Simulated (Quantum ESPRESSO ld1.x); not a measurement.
Th2+, 88 electrons, occupied as [Rn] 5f1 6d1.

Method: scalar-relativistic Kohn-Sham, BLYP, spin-unpolarised, spherical densities, point nucleus; computed with ld1.x of Quantum ESPRESSO 7.5.

Energy parts (eV):
| part | energy |
|---|---|
| total | -719691.6 |
| kinetic | 839952.8 |
| electron-nucleus | -1815182.0 |
| Hartree | 267906.3 |
| exchange-correlation | -12368.7 |

Orbitals (lengths in bohr, moments of r in powers of bohr; r(90%) holds 90 % of the orbital's charge):
| orbital | occ. | eigenvalue (eV) | r(90%) | <r^2> | <1/r> | <r> |
|---|---|---|---|---|---|---|
| 1s | 2 | -110082 | 0.0260 | 0.0002779 | 118.3 | 0.01408 |
| 2s | 2 | -20419.6 | 0.0924 | 0.004166 | 27.85 | 0.05918 |
| 2p | 6 | -17080.7 | 0.0897 | 0.003689 | 23.49 | 0.05486 |
| 3s | 2 | -5123.51 | 0.224 | 0.02669 | 10.28 | 0.1527 |
| 3p | 6 | -4191.80 | 0.234 | 0.02843 | 9.045 | 0.1565 |
| 3d | 10 | -3358.49 | 0.220 | 0.02364 | 8.414 | 0.1422 |
| 4s | 2 | -1293.98 | 0.474 | 0.1240 | 4.475 | 0.3316 |
| 4p | 6 | -989.547 | 0.515 | 0.1443 | 3.953 | 0.3565 |
| 4d | 10 | -674.624 | 0.549 | 0.1582 | 3.570 | 0.3707 |
| 4f | 14 | -337.392 | 0.576 | 0.1611 | 3.220 | 0.3703 |
| 5s | 2 | -291.407 | 0.985 | 0.5433 | 1.996 | 0.6973 |
| 5p | 6 | -198.734 | 1.12 | 0.6927 | 1.723 | 0.7857 |
| 5d | 10 | -99.3281 | 1.36 | 0.9881 | 1.415 | 0.9325 |
| 6s | 2 | -55.8088 | 2.20 | 2.676 | 0.8477 | 1.548 |
| 6p | 6 | -33.7668 | 2.73 | 4.051 | 0.6778 | 1.900 |
| 6d | 1 | -13.6865 | 4.32 | 9.579 | 0.4357 | 2.897 |
| 5f | 1 | -13.5258 | 2.74 | 3.449 | 0.8114 | 1.663 |

The highest occupied level is 5f at -13.526 eV. Summed over all electrons, <r^2> = 63.25 bohr^2, which gives a Langevin (diamagnetic) susceptibility term of -50.1 x 10^-6 cm^3/mol.

Run on one thread of a shared host, so times are rough (Intel(R) Xeon(R) Processor @ 2.60GHz): 0.88 s of CPU time, 0.91 s wall, 32 iterations on 2139 mesh points.
